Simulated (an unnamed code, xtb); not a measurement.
Ligand exchange: HCl + AgF → HF + AgCl

Species: HCl (hydrogen chloride), singlet; AgF, singlet; HF (hydrogen fluoride), singlet; AgCl (silver chloride), singlet. The partners trade Cl for F: H–Cl and Ag–F bonds give way to H–F and Ag–Cl.

Shapes, held fixed at every level: PBE0-D4/def2-TZVP. Programs: unnamed code, xtb 6.7.1. The zero-point and thermal change to 298 K, harmonic and unscaled (PBE0-D4/def2-TZVP), is +6.3 kJ/mol.

```json
{"level": "GFN0-xTB", "kind": "semi-empirical", "ΔH(298 K) (kJ/mol)": "+17.9", "less CCSD(T)/def2-TZVPP": "+130.4", "core time (sum over the molecules)": "–"}
{"level": "HF/def2-TZVPP", "kind": "Hartree–Fock", "ΔH(298 K) (kJ/mol)": "-119.9", "less CCSD(T)/def2-TZVPP": "-7.4", "core time (sum over the molecules)": "–"}
{"level": "SPW92/def2-TZVPP", "kind": "LDA", "ΔH(298 K) (kJ/mol)": "-111.1", "less CCSD(T)/def2-TZVPP": "+1.4", "core time (sum over the molecules)": "2.7 s"}
{"level": "r2SCAN-D4/def2-TZVPP", "kind": "meta-GGA", "ΔH(298 K) (kJ/mol)": "-105.4", "less CCSD(T)/def2-TZVPP": "+7.1", "core time (sum over the molecules)": "12 s"}
{"level": "BHLYP-D4/def2-TZVPP", "kind": "global hybrid", "ΔH(298 K) (kJ/mol)": "-116.0", "less CCSD(T)/def2-TZVPP": "-3.5", "core time (sum over the molecules)": "5.5 s"}
{"level": "PBE0-D4/def2-TZVPP", "kind": "global hybrid", "ΔH(298 K) (kJ/mol)": "-114.4", "less CCSD(T)/def2-TZVPP": "-1.9", "core time (sum over the molecules)": "4.6 s"}
{"level": "r2SCAN0-D4/def2-TZVPP", "kind": "global hybrid", "ΔH(298 K) (kJ/mol)": "-117.2", "less CCSD(T)/def2-TZVPP": "-4.7", "core time (sum over the molecules)": "11 s"}
{"level": "CCSD/def2-TZVPP", "kind": "coupled cluster or CI", "ΔH(298 K) (kJ/mol)": "-113.0", "less CCSD(T)/def2-TZVPP": "-0.5", "core time (sum over the molecules)": "–"}
{"level": "CCSD(T)/def2-TZVPP", "kind": "coupled cluster or CI", "ΔH(298 K) (kJ/mol)": "-112.5", "less CCSD(T)/def2-TZVPP": "0.0", "core time (sum over the molecules)": "17 s"}
```

The highest level, CCSD(T)/def2-TZVPP, gives ΔH(298 K) = -112.5 kJ/mol; the levels span -119.9 to +17.9. They disagree on the sign: 1 of 9 are positive. GFN0-xTB strays far from the other rows. The column of differences is taken from that level and isn't an error. No measured value is set beside it here. For atoms past krypton def2 sets carry core potentials with scalar relativity. Correlated rows may include outer-core shells of Ag, which these sets cover unevenly. Core time is wall time times threads, on shared x86 and Arm servers, and rough.

Time and hardware: timed runs on various Arm Neoverse and Intel Xeon processors (where recorded). For example: PBE0-D4/def2-TZVPP single point in the unnamed code (4 runs, 2 atoms), 0.15 to 1.4 s each on 2 threads; BHLYP-D4/def2-TZVPP single point in the unnamed code (4 runs, 2 atoms), 0.2 to 1.7 s each on 2 threads; r2SCAN-D4/def2-TZVPP single point in the unnamed code (4 runs, 2 atoms), 0.5 to 3.4 s each on 2 threads; CCSD(T)/def2-TZVPP single point in the unnamed code (4 runs, 2 atoms), 0.25 to 5.5 s each on 2 threads; PBE0-D4/def2-TZVP vibrational analysis in the unnamed code (4 runs, 2 atoms), 1.2 to 13 s each on 2 threads. Each time covers all that its run computed. Some hosts were shared, and the unnamed code was a development build.
